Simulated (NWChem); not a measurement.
```csv
,SMILES,formula,geometry optimised at
A,FC(F)(Cl)Br,CBrClF2,B3LYP/6-31G* (spherical d)
B,[SiH3]C(=C)[SiH3],C2H8Si2,PBE0/def2-SVP
C,ClC(=C)C=C,C4H5Cl,PBE0/def2-SVP
D,[SH][Pb][Cl],"PbHSCl, singlet",PBE-D3(BJ)/def2-SVP
```

**Question.** Rank by dipole moment, lowest first, as NWChem gives it at SCAN/def2-SVP; def2 core potentials past Kr. Flexible species stand in one conformer each, which need not be the lowest.

**Answer.** A (0.27 D), B (0.88 D), C (1.40 D), D (4.58 D)
